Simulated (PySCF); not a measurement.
# Exercise with solution: chemical shift, span and skew from a shielding tensor

Al2(mu-F)2(F)4 (Al2F6), SMILES [F][Al]([F])[F].[F][Al]([F])[F] (of the two monomers; the molecule is their bridged dimer), neutral, multiplicity 1. Atoms are numbered in the order given.

```xyz
8

Al     0.0000     0.0000     1.3856
Al     0.0000     0.0000    -1.3856
F     -1.1726     0.0000     0.0000
F      0.0000    -1.4562     2.1496
F      0.0000     1.4562     2.1496
F      1.1726     0.0000     0.0000
F      0.0000    -1.4562    -2.1496
F      0.0000     1.4562    -2.1496
```

Geometry: r2SCAN-D4/def2-SVP. The isomer is the one that the SMILES or the coordinates give; other isomers of the formula were not compared.

GIAO shieldings from B3LYP/pcSseg-1 run with PySCF, non-relativistic, no solvent. The symmetric part of the tensor of F4 has the principal values 333.9, 353.6, 467.3 ppm. The same nucleus in CFCl3 has σ = 161.7 ppm at this level (PySCF, at its B3LYP-D3(BJ)/def2-TZVP geometry).

Task: Work out the isotropic shielding, the ¹⁹F shift against CFCl3, the span and the skew.

Result: 
σ(iso) = (σ11 + σ22 + σ33)/3 = 384.9 ppm. δ = σ(ref) − σ(iso) = 161.7 − (384.9) = -223.2 ppm.
Span Ω = σ33 − σ11 = 133.4 ppm. Skew κ = 3(σ(iso) − σ22)/Ω = 0.70. Tumbling in solution averages the tensor to δ; in a static solid the shielding alone would spread this spin-1/2 line over Ω.
